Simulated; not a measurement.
The numbers below are computed, except where a source is named.
Ag II, 46 electrons, occupied as [Kr] 4d10 (the NIST ground configuration). Level of theory: scalar-relativistic Kohn-Sham, MS2 meta-GGA, spin-polarised, spherical densities, finite nucleus; meta-GGA in the generalised Kohn-Sham scheme; Fermi nuclear charge, rms radius 4.5454 fm (a radial shooting solver on a logarithmic mesh with Libxc functionals).

Unscreened Slater integrals over Kohn-Sham orbitals (hartree). They are taken over the spin-up orbitals.

integral      value
F0(4d,4d)   0.66061
F2(4d,4d)   0.32276
F4(4d,4d)   0.20894
F0(4d,4p)   0.75565
F2(4d,4p)   0.36600
G1(4d,4p)   0.45769
G3(4d,4p)   0.27855
F0(4d,4s)   0.77918
G2(4d,4s)   0.33401
F0(4d,3d)   0.90952
F2(4d,3d)   0.16812
F4(4d,3d)  0.072856
G0(4d,3d)  0.051840
G2(4d,3d)  0.059817
G4(4d,3d)  0.045446
F0(4p,4p)   0.89831
F2(4p,4p)   0.47180
F0(4p,4s)   0.93733
G1(4p,4s)   0.63708
F0(4p,3d)    1.1646
F2(4p,3d)   0.27254
G1(4p,3d)  0.085228
G3(4p,3d)  0.083182
F0(4s,4s)   0.98247
F0(4s,3d)    1.2525
G2(4s,3d)  0.099557
F0(3d,3d)    2.6282
F2(3d,3d)    1.3090
F4(3d,3d)   0.83498

Cost: the run behind this took 0.21 s of wall time on one thread (processor not recorded).
